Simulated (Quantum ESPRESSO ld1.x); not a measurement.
All-electron atom: No4+ in [Rn] 5f12. All-electron calculation, Dirac Kohn-Sham, PBE, spin-unpolarised, spherical densities, point nucleus; open shells are shared between the two j in proportion to 2j + 1. Program: ld1.x of Quantum ESPRESSO 7.5.

Normalised radial functions P(r) = r R(r) (large component), r in bohr:

r,5p3/2,5d5/2
0.001019,0.0049,0.0000
0.00137,0.0083,0.0001
0.001827,0.0138,0.0001
0.002457,0.0231,0.0003
0.003277,0.0378,0.0007
0.004405,0.0616,0.0017
0.005875,0.0972,0.0037
0.007899,0.1507,0.0083
0.01054,0.2223,0.0175
0.01405,0.3105,0.0360
0.01889,0.4036,0.0724
0.0252,0.4607,0.1357
0.03388,0.4233,0.2401
0.04519,0.2291,0.3785
0.06075,-0.1389,0.5203
0.08103,-0.5175,0.5632
0.1089,-0.6063,0.3722
0.1453,-0.1532,-0.0930
0.1953,0.6155,-0.6374
0.2605,0.8700,-0.7619
0.3503,0.0932,-0.1574
0.4672,-1.0633,0.8011
0.6282,-1.5102,1.3679
0.8378,-1.0408,1.1708
1.126,-0.3986,0.6129
1.502,-0.0880,0.2072
2.02,-0.0093,0.0399
2.694,-0.0004,0.0042
3.622,0.0000,0.0002
4.831,0.0000,0.0000

5p3/2: eigenvalue -326.31 eV, 3 radial nodes at r = 0.0549, 0.154, 0.358 bohr, <r> = 0.643 bohr, 90 % of the charge inside 0.913 bohr. 5d5/2: eigenvalue -189.16 eV, 2 radial nodes at r = 0.138, 0.368 bohr, <r> = 0.726 bohr, 90 % of the charge inside 1.05 bohr.

Cost: the run behind this took 0.99 s (wall time) on one thread (processor not recorded).
